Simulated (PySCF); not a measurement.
B3LYP has the VWN-RPA correlation part, as in Gaussian. 

Calculation: PySCF with B3LYP-D3(BJ)/def2-TZVP.

```python
import json, numpy as np
from pyscf import gto, dft
from fastk import lowrank_exchange
atoms = """
O     -1.309159    -1.049579     0.433884
Ga     0.085993    -0.026203    -0.010444
O      1.649666    -0.865789    -0.249258
S     -0.194835     2.144270    -0.231418
H     -1.082325    -1.983538     0.500649
H      2.386446    -0.293333    -0.483852
H     -1.503943     2.062443     0.067155
"""
def scf(charge, spin, dm0=None):
    mol = gto.M(atom=atoms, basis='def2-tzvp', ecp={}, charge=charge, spin=spin, verbose=4, max_memory=5040)
    mf = dft.KS(mol, xc='b3lyp').density_fit(auxbasis="def2-universal-jkfit")
    mf.disp = 'd3bj'
    mf.grids.level = 3
    mf.conv_tol = 1e-8
    mf.max_cycle = 60
    mf.kernel(dm0)
    if not mf.converged:
        mf = mf.newton().run(mf.mo_coeff, mf.mo_occ).undo_soscf()
    return mf
mf = scf(0, 0)
lowrank_exchange(mf)  # same exchange matrices as the stock routine, built faster for response steps
e, occ = np.ravel(mf.mo_energy), np.ravel(mf.mo_occ)
ev = 27.211386245988
occupied, empty = np.sort(e[occ > 0]) * ev, np.sort(e[occ == 0]) * ev
print("highest occupied levels (eV):", np.round(occupied[-6:], 3))
print("lowest empty levels (eV):", np.round(empty[:6], 3))
res = dict(converged=bool(mf.converged), energy=mf.e_tot, dispersion=float(mf.get_dispersion()) if mf.do_disp() else 0.0, nlc=bool(mf.do_nlc()), nao=mf.mol.nao, cycles=mf.cycles,
           occupied=occupied[-8:].tolist(), empty=empty[:8].tolist(), dipole=mf.dip_moment().tolist(), s2=float(mf.spin_square()[0]),
           mulliken=mf.mulliken_pop(verbose=3)[1].tolist(), meta_lowdin=mf.mulliken_meta(verbose=3)[1].tolist())
mf.grids = dft.gen_grid.Grids(mf.mol).set(level=1).build()  # coarser grid for the response steps
for singlet, n in ((True, 6), (False, 3)):
    td = mf.TDA(); td.singlet = singlet; td.nstates = n; td.conv_tol = 1e-4; td.kernel(); td.analyze(verbose=3)
    res["singlets" if singlet else "triplets"] = dict(e=(td.e * ev).tolist(), converged=np.ravel(td.converged).tolist(), f=td.oscillator_strength().tolist() if singlet else None)
dm = mf.make_rdm1()
res["vertical"] = []
for charge, spin in [(1, 1)]:
    ion = scf(charge, spin, np.array([dm / 2, dm / 2]) if dm.ndim == 2 else dm.sum(0))
    res["vertical"].append(dict(charge=charge, spin=spin, energy=ion.e_tot, converged=bool(ion.converged), s2=float(ion.spin_square()[0]), homo=float(np.ravel(ion.mo_energy)[np.ravel(ion.mo_occ) > 0].max() * ev)))
json.dump(res, open("result.json", "w"))
```

Output (fastk is a local helper that only speeds up exchange builds; the second block of atomic charges is the meta-Löwdin one):

```
nuclear repulsion = 360.875930585546
number of shells = 63
number of NR pGTOs = 279
number of NR cGTOs = 165
basis = def2-tzvp
ecp = {}

******** <class 'pyscf.df.df_jk.DFRKS'> ********
method = DFRKS
initial guess = minao
damping factor = 0
level_shift factor = 0
DIIS = <class 'pyscf.scf.diis.CDIIS'>
diis_start_cycle = 1
diis_space = 8
diis_damp = 0
SCF conv_tol = 1e-08
SCF conv_tol_grad = None
SCF max_cycles = 60
direct_scf = False
XC library pyscf.dft.libxc version 7.1.2
    S. Lehtola, C. Steigemann, M. J. T. Oliveira, and M. A. L. Marques,  SoftwareX 7, 1–5 (2018)
XC functionals = b3lyp
    P. J. Stephens, F. J. Devlin, C. F. Chabalowski, and M. J. Frisch,  J. Phys. Chem. 98, 11623 (1994)
radial grids:
    Treutler-Ahlrichs [JCP 102, 346 (1995); DOI:10.1063/1.469408] (M4) radial grids

becke partition: Becke, JCP 88, 2547 (1988); DOI:10.1063/1.454033
grids dens level: 3
symmetrized grids: False
small_rho_cutoff = 0
Initial guess from minao.
tot grids = 97376
******** <class 'pyscf.df.df.DF'> ********
auxbasis = def2-universal-jkfit
Calc dispersion correction with DFTD3.
Parameters: xc=b3lyp, version=d3bj, atm=False
init E= -2475.20838564699
  HOMO = -0.306371654084572  LUMO = -0.099636192361281  gap/eV = 5.62556
cycle= 1 E= -2475.25158594569  delta_E= -0.0432  |g|= 1.43  |ddm|= 2.18
  HOMO = -0.127701834306158  LUMO = -0.0121682113247903  gap/eV = 3.14383
cycle= 2 E= -2474.16517164223  delta_E= 1.09  |g|= 2.81  |ddm|= 2.17
  HOMO = -0.246878986239906  LUMO = -0.0482075720407495  gap/eV = 5.40612
cycle= 3 E= -2475.54150630581  delta_E= -1.38  |g|= 0.287  |ddm|= 1.66
  HOMO = -0.288926627385949  LUMO = -0.0465884437688145  gap/eV = 6.59436
cycle= 4 E= -2475.55641931041  delta_E= -0.0149  |g|= 0.145  |ddm|= 0.286
  HOMO = -0.283132137299396  LUMO = -0.0488947514079789  gap/eV = 6.37392
cycle= 5 E= -2475.55931928664  delta_E= -0.0029  |g|= 0.0246  |ddm|= 0.0904
  HOMO = -0.279729238202235  LUMO = -0.0462143730190811  gap/eV = 6.35426
cycle= 6 E= -2475.5594403124  delta_E= -0.000121  |g|= 0.0103  |ddm|= 0.0257
  HOMO = -0.279940999595269  LUMO = -0.0465187485823079  gap/eV = 6.35174
cycle= 7 E= -2475.55945624998  delta_E= -1.59e-05  |g|= 0.00422  |ddm|= 0.00663
  HOMO = -0.279996990730892  LUMO = -0.0466671852023917  gap/eV = 6.34923
cycle= 8 E= -2475.55945947438  delta_E= -3.22e-06  |g|= 0.000966  |ddm|= 0.00262
  HOMO = -0.279907999659739  LUMO = -0.0466505268124286  gap/eV = 6.34726
cycle= 9 E= -2475.55945963694  delta_E= -1.63e-07  |g|= 0.000193  |ddm|= 0.000727
  HOMO = -0.279933163279985  LUMO = -0.0466500971150463  gap/eV = 6.34796
cycle= 10 E= -2475.55945964756  delta_E= -1.06e-08  |g|= 5.45e-05  |ddm|= 0.000217
  HOMO = -0.279930950886941  LUMO = -0.0466511480757151  gap/eV = 6.34787
cycle= 11 E= -2475.55945964838  delta_E= -8.24e-10  |g|= 1.29e-05  |ddm|= 4.63e-05
  HOMO = -0.279931635246407  LUMO = -0.0466502824404812  gap/eV = 6.34791
Extra cycle  E= -2475.55945964835  delta_E= 3.32e-11  |g|= 1.74e-05  |ddm|= 1.95e-05
converged SCF energy = -2475.55945964835
highest occupied levels (eV): [-10.312  -9.392  -9.304  -8.871  -8.624  -7.617]
lowest empty levels (eV): [-1.269 -0.374  0.029  0.969  1.319  2.773]
Calc dispersion correction with DFTD3.
Parameters: xc=b3lyp, version=d3bj, atm=False
Dipole moment(X, Y, Z, Debye):  0.66376,  0.17465, -0.17307
 ** Mulliken atomic charges  **
charge of    0O =     -0.54261
charge of    1Ga =      0.59427
charge of    2O =     -0.54197
charge of    3S =     -0.29405
charge of    4H =      0.31419
charge of    5H =      0.30902
charge of    6H =      0.16114
 ** Mulliken atomic charges  **
charge of    0O =     -0.71170
charge of    1Ga =      0.89133
charge of    2O =     -0.71321
charge of    3S =     -0.27239
charge of    4H =      0.34347
charge of    5H =      0.34260
charge of    6H =      0.11991
tot grids = 31512

******** <class 'pyscf.tdscf.rks.TDA'> for <class 'pyscf.df.df_jk.DFRKS'> ********
nstates = 6 singlet
deg_eia_thresh = 1.000e-03
wfnsym = None
conv_tol = 0.0001
eigh lindep = 1e-12
eigh level_shift = 0
eigh max_cycle = 100

Excitation energies (eV)
[5.2535649  6.10396411 6.2930083  6.34371533 6.94597738 6.94839704]

** Singlet excitation energies and oscillator strengths **
Excited State   1:      5.25356 eV    236.00 nm  f=0.0104
Excited State   2:      6.10396 eV    203.12 nm  f=0.0002
Excited State   3:      6.29301 eV    197.02 nm  f=0.0001
Excited State   4:      6.34372 eV    195.44 nm  f=0.0011
Excited State   5:      6.94598 eV    178.50 nm  f=0.0712
Excited State   6:      6.94840 eV    178.44 nm  f=0.0506

******** <class 'pyscf.tdscf.rks.TDA'> for <class 'pyscf.df.df_jk.DFRKS'> ********
nstates = 3 triplet
deg_eia_thresh = 1.000e-03
wfnsym = None
conv_tol = 0.0001
eigh lindep = 1e-12
eigh level_shift = 0
eigh max_cycle = 100

Excitation energies (eV)
[4.89393915 5.72363742 5.73390649]

** Triplet excitation energies and oscillator strengths **
Excited State   1:      4.89394 eV    253.34 nm  f=0.0000
Excited State   2:      5.72364 eV    216.62 nm  f=0.0000
Excited State   3:      5.73391 eV    216.23 nm  f=0.0000

nuclear repulsion = 360.875930585546
number of shells = 63
number of NR pGTOs = 279
number of NR cGTOs = 165
basis = def2-tzvp
ecp = {}

******** <class 'pyscf.df.df_jk.DFUKS'> ********
method = DFUKS
initial guess = minao
damping factor = 0
level_shift factor = 0
DIIS = <class 'pyscf.scf.diis.CDIIS'>
diis_start_cycle = 1
diis_space = 8
diis_damp = 0
SCF conv_tol = 1e-08
SCF conv_tol_grad = None
SCF max_cycles = 60
direct_scf = False
number electrons alpha = 33  beta = 32
XC library pyscf.dft.libxc version 7.1.2
    S. Lehtola, C. Steigemann, M. J. T. Oliveira, and M. A. L. Marques,  SoftwareX 7, 1–5 (2018)
XC functionals = b3lyp
    P. J. Stephens, F. J. Devlin, C. F. Chabalowski, and M. J. Frisch,  J. Phys. Chem. 98, 11623 (1994)
radial grids:
    Treutler-Ahlrichs [JCP 102, 346 (1995); DOI:10.1063/1.469408] (M4) radial grids

becke partition: Becke, JCP 88, 2547 (1988); DOI:10.1063/1.454033
grids dens level: 3
symmetrized grids: False
small_rho_cutoff = 0
tot grids = 97376
******** <class 'pyscf.df.df.DF'> ********
auxbasis = def2-universal-jkfit
Calc dispersion correction with DFTD3.
Parameters: xc=b3lyp, version=d3bj, atm=False
init E= -2475.55945964835
  alpha nocc = 33  HOMO = -0.279930352954438  LUMO = -0.0466515487910626
  beta  nocc = 32  HOMO = -0.316947081040788  LUMO = -0.279930352954436

WARN: HOMO -0.279930352954438 >= LUMO -0.279930352954436

cycle= 1 E= -2475.13443680468  delta_E= 0.425  |g|= 0.248  |ddm|= 0.512
  alpha nocc = 33  HOMO = -0.488172834701499  LUMO = -0.30502494540786
  beta  nocc = 32  HOMO = -0.50311681819108  LUMO = -0.48249198646387
  HOMO = -0.488172834701  LUMO = -0.482491986464  gap/eV = 0.15458
cycle= 2 E= -2474.85557556958  delta_E= 0.279  |g|= 0.705  |ddm|= 0.953
  alpha nocc = 33  HOMO = -0.55868122275079  LUMO = -0.278867899136171
  beta  nocc = 32  HOMO = -0.527793632762919  LUMO = -0.50053786641376
  HOMO = -0.527793632763  LUMO = -0.500537866414  gap/eV = 0.74167
cycle= 3 E= -2475.16276833676  delta_E= -0.307  |g|= 0.252  |ddm|= 0.816
  alpha nocc = 33  HOMO = -0.529002221619013  LUMO = -0.261521381882549
  beta  nocc = 32  HOMO = -0.497386518606427  LUMO = -0.474999112036949
  HOMO = -0.497386518606  LUMO = -0.474999112037  gap/eV = 0.60919
cycle= 4 E= -2475.18497020339  delta_E= -0.0222  |g|= 0.0544  |ddm|= 0.126
  alpha nocc = 33  HOMO = -0.515890322429325  LUMO = -0.25421666987231
  beta  nocc = 32  HOMO = -0.492579977734448  LUMO = -0.465214614873969
  HOMO = -0.492579977734  LUMO = -0.465214614874  gap/eV = 0.74465
cycle= 5 E= -2475.18353294619  delta_E= 0.00144  |g|= 0.0915  |ddm|= 0.116
  alpha nocc = 33  HOMO = -0.515793882594084  LUMO = -0.254190402597061
  beta  nocc = 32  HOMO = -0.495131792619138  LUMO = -0.463234058520358
  HOMO = -0.495131792619  LUMO = -0.46323405852  gap/eV = 0.86798
cycle= 6 E= -2475.18685991291  delta_E= -0.00333  |g|= 0.0251  |ddm|= 0.0921
  alpha nocc = 33  HOMO = -0.517976875415936  LUMO = -0.255873406865042
  beta  nocc = 32  HOMO = -0.497182951176328  LUMO = -0.4622947051123
  HOMO = -0.497182951176  LUMO = -0.462294705112  gap/eV = 0.94936
cycle= 7 E= -2475.18712013552  delta_E= -0.00026  |g|= 0.00778  |ddm|= 0.0234
  alpha nocc = 33  HOMO = -0.518985383032998  LUMO = -0.256278538953497
  beta  nocc = 32  HOMO = -0.498317199903532  LUMO = -0.462046484822865
  HOMO = -0.498317199904  LUMO = -0.462046484823  gap/eV = 0.98698
cycle= 8 E= -2475.18713367953  delta_E= -1.35e-05  |g|= 0.00394  |ddm|= 0.00415
  alpha nocc = 33  HOMO = -0.519317968370293  LUMO = -0.256215462592355
  beta  nocc = 32  HOMO = -0.498527598590978  LUMO = -0.461894394051802
  HOMO = -0.498527598591  LUMO = -0.461894394052  gap/eV = 0.99684
cycle= 9 E= -2475.18713893982  delta_E= -5.26e-06  |g|= 0.00279  |ddm|= 0.00291
  alpha nocc = 33  HOMO = -0.519283230152408  LUMO = -0.256176328291915
  beta  nocc = 32  HOMO = -0.49847180293804  LUMO = -0.461704577799043
  HOMO = -0.498471802938  LUMO = -0.461704577799  gap/eV = 1.00049
cycle= 10 E= -2475.18714298061  delta_E= -4.04e-06  |g|= 0.00145  |ddm|= 0.00238
  alpha nocc = 33  HOMO = -0.519298449722682  LUMO = -0.256203860521872
  beta  nocc = 32  HOMO = -0.498481147895845  LUMO = -0.461706174403737
  HOMO = -0.498481147896  LUMO = -0.461706174404  gap/eV = 1.00070
cycle= 11 E= -2475.18714437707  delta_E= -1.4e-06  |g|= 0.000938  |ddm|= 0.0025
  alpha nocc = 33  HOMO = -0.519166659934306  LUMO = -0.256212489794019
  beta  nocc = 32  HOMO = -0.498488606189665  LUMO = -0.461708109654548
  HOMO = -0.49848860619  LUMO = -0.461708109655  gap/eV = 1.00085
cycle= 12 E= -2475.18714495126  delta_E= -5.74e-07  |g|= 0.000612  |ddm|= 0.00169
  alpha nocc = 33  HOMO = -0.519000798820922  LUMO = -0.256200902661836
  beta  nocc = 32  HOMO = -0.498468866067963  LUMO = -0.461709882263042
  HOMO = -0.498468866068  LUMO = -0.461709882263  gap/eV = 1.00026
cycle= 13 E= -2475.18714519841  delta_E= -2.47e-07  |g|= 0.000369  |ddm|= 0.00104
  alpha nocc = 33  HOMO = -0.518809480568982  LUMO = -0.256204869276438
  beta  nocc = 32  HOMO = -0.498489524982223  LUMO = -0.461700134093155
  HOMO = -0.498489524982  LUMO = -0.461700134093  gap/eV = 1.00109
cycle= 14 E= -2475.18714536275  delta_E= -1.64e-07  |g|= 6.71e-05  |ddm|= 0.00188
  alpha nocc = 33  HOMO = -0.518813049617104  LUMO = -0.256204751216312
  beta  nocc = 32  HOMO = -0.498490785073945  LUMO = -0.461704588602975
  HOMO = -0.498490785074  LUMO = -0.461704588603  gap/eV = 1.00100
cycle= 15 E= -2475.18714536365  delta_E= -9.06e-10  |g|= 5.29e-05  |ddm|= 0.000172
  alpha nocc = 33  HOMO = -0.518782938569457  LUMO = -0.256203533780708
  beta  nocc = 32  HOMO = -0.498484210796309  LUMO = -0.461707623506347
  HOMO = -0.498484210796  LUMO = -0.461707623506  gap/eV = 1.00074
Extra cycle  E= -2475.18714535475  delta_E= 8.9e-09  |g|= 0.000156  |ddm|= 0.000129
converged SCF energy = -2475.18714535475  <S^2> = 0.75726046  2S+1 = 2.0072473
```

Cost: about 2.7 core-minutes (a rough figure).
